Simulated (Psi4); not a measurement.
Here is a job for Psi4.
```
memory 2 GB

molecule {
0 1
  Se   -0.00212195    0.05573074   -0.00140146
  H    -0.99156528   -0.98670710    0.01758038
  H     1.06371165   -0.90813823    0.03006913
}

set basis cc-pvdz

energy('mn15')
print_variables()
```

Q: Give the total energy at the level Psi4 with MN15/cc-pVDZ.

A: -2402.748866 Ha

Q: What dipole moment does MN15/cc-pVDZ give?

A: 0.97 D

Q: Estimate the number of basis functions that MN15/cc-pVDZ returns for this input.

A: 37

Q: Give the nuclear repulsion energy at the level MN15/cc-pVDZ.

A: 25.2919 Eh
